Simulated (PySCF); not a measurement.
Isomers C7H6O2:

A. `C[C@@]1(C#C)C=C1OC=O`
B. SMILES C=C1C=CC=C1C(=O)O
C. phenyl formate

Spectrum 1. 1H NMR (500 MHz, computed): δ 8.30 (s, 1H), 7.74 (dd, J = 9.3, 8.6 Hz, 2H), 7.61 (t, J = 8.6 Hz, 1H), 7.43 (d, J = 9.3 Hz, 2H). 13C{1H} NMR (computed): δ 165.0 (CH), 159.5 (C), 135.1 (CH), 132.4 (CH), 129.3 (CH).

Spectrum 2. 1H NMR (500 MHz, computed): δ 8.06 (d, 1H), 7.55 (br s, 1H), 6.83 (m, 1H), 6.62 (d, 1H), 6.61 (br s, 1H), 6.03 (br s, 1H). 13C{1H} NMR (computed): δ 168.1 (C), 157.7 (CH), 154.4 (C), 142.5 (CH2), 139.5 (CH), 137.5 (CH), 128.6 (C).

Spectrum 3. 1H NMR (500 MHz, computed): δ 8.25 (s, 1H), 6.19 (s, 1H), 1.61 (s, 3H), 1.37 (s, 1H). 13C{1H} NMR (computed): δ 162.1 (CH), 145.6 (C), 97.8 (CH), 93.3 (C), 71.1 (CH), 29.2 (CH3), 23.0 (C).

- geometry: GFN2-xTB
- NMR shieldings at PBE0/pcSseg-1/GIAO
- couplings computed with B3LYP/pcJ-1 (spin–dipole term left out of most H,H and C,H couplings)
- code: PySCF
- relativity neglected, fast rotation and ring inversion assumed for equivalent nuclei, isolated molecule, a single conformation

Chemical shifts δ = σref − σ; 1H and 13C vs TMS, all at this level. Multiplet labels drop J under 1 Hz and among equivalent protons, and merge close values. Unscaled 3J(H,H) run several per cent high. Where no couplings were computed, multiplicities follow the n + 1 count of equivalent neighbours, and m marks all less simple cases (inequivalent or close neighbours, rings, F or P nearby). Acid and N–H amide carbonyl carbons lie up to 10 ppm further downfield in solution (hydrogen bonding). Shifts are as computed. Against solution values, carbons near 30 ppm lie about +3 ppm off and those near 130 ppm about +5 ppm. Of 1211 compounds with measured shifts, 218 miss one by over three times the rms of a fit or turn the order of signals round; such compounds aren't used in these exercises. OH and NH positions are gas-phase values without hydrogen bonding to other molecules.

**Question.** Match each spectrum to its structure.

**Answer.** 1–C, 2–B, 3–A.

- Spectrum 1 (C): 5 13C signals; δC 165.0 is an ester carbonyl carbon; δC 159.5 is an aromatic carbon bearing oxygen.
- Spectrum 2 (B): 7 13C signals; δC 168.1 is a carboxylic acid carbon; δC 157.7 is a β carbon of a C=C–C=O unit.
- Spectrum 3 (A): 7 13C signals; δC 162.1 is an ester carbonyl carbon; δC 145.6 is an alkene carbon bearing oxygen.

Wall time of the runs with 15 atoms in the input: PBE0/pcSseg-1 NMR shielding (3 runs), 22 to 48 s each; B3LYP/pcJ-1 indirect spin-spin coupling, 55 s. They ran on one thread of Arm Neoverse N1 or Intel Xeon at 2.7 GHz (where recorded). This isn't a like-for-like benchmark. Some hosts were shared with other jobs.
